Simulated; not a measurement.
`[CH3][Sn]([CH3])([CH3])[OH]`. Total charge 0; spin multiplicity 1. Sn: def2 effective core potential.

```xyz
15

C    -0.2951   -1.4602   -1.4304
Sn   -0.1888   -0.0048    0.1369
C     1.6270   -0.1733    1.2594
C    -0.6065    1.9794   -0.5144
O    -1.6960   -0.3494    1.3790
H     0.4723   -1.2679   -2.1822
H    -0.1432   -2.4621   -1.0266
H    -1.2751   -1.4163   -1.9065
H     1.7494   -1.1923    1.6292
H     2.4864    0.0756    0.6344
H     1.5984    0.5095    2.1091
H     0.1513    2.3260   -1.2183
H    -0.6246    2.6486    0.3461
H    -1.5817    2.0051   -1.0011
H    -1.6739   -1.2177    1.7853
```

Task: What are the harmonic wavenumbers in cm⁻¹ at PBE0-D4/def2-TZVP (finite differences of forces, unscaled)? (An estimate is asked.)

Result: Computed: 48, 76, 81, 97, 130, 132, 139, 163, 165, 516, 537, 548, 600, 677, 710, 712, 780, 782, 785, 826, 1219, 1221, 1229, 1446, 1448, 1449, 1454, 1454, 1460, 3060, 3061, 3066, 3152, 3153, 3160, 3160, 3160, 3165, 3904.

Task: Is this a minimum?

Result: Yes, all 39 modes are real.

Task: Give the ideal-gas thermochemistry at 298.15 K and 1 bar (rigid rotor, harmonic oscillator; point group Cs, symmetry number 1).

Result: Zero-point energy 316.5 kJ/mol; H(298) − E = 347.2 kJ/mol; entropy 431.1 J/(mol·K), of which translation 173.7, rotation 114.6, vibration 142.9; G(298) − E = 218.6 kJ/mol. Modes under 100 cm⁻¹ are hindered rotations or soft bends, so the harmonic entropy is rough.

Task: And at 400, 500, 600, 800 and 1000 K?

Result: 
| T (K) | H − E (kJ/mol) | S (J/mol/K) | G − E (kJ/mol) |
| --- | --- | --- | --- |
| 400 | 364.0 | 479.4 | 172.2 |
| 500 | 382.8 | 521.3 | 122.1 |
| 600 | 403.6 | 559.1 | 68.1 |
| 800 | 449.6 | 625.2 | -50.5 |
| 1000 | 500.6 | 681.9 | -181.4 |

Wall-clock times of runs on this molecule (15 atoms): PBE0-D4/def2-TZVP relaxation, 34 s; PBE0-D4/def2-TZVP vibrational analysis, 5.7 min. They ran on 4 threads of Arm Neoverse V1. The hosts were shared, and the program was a development build.
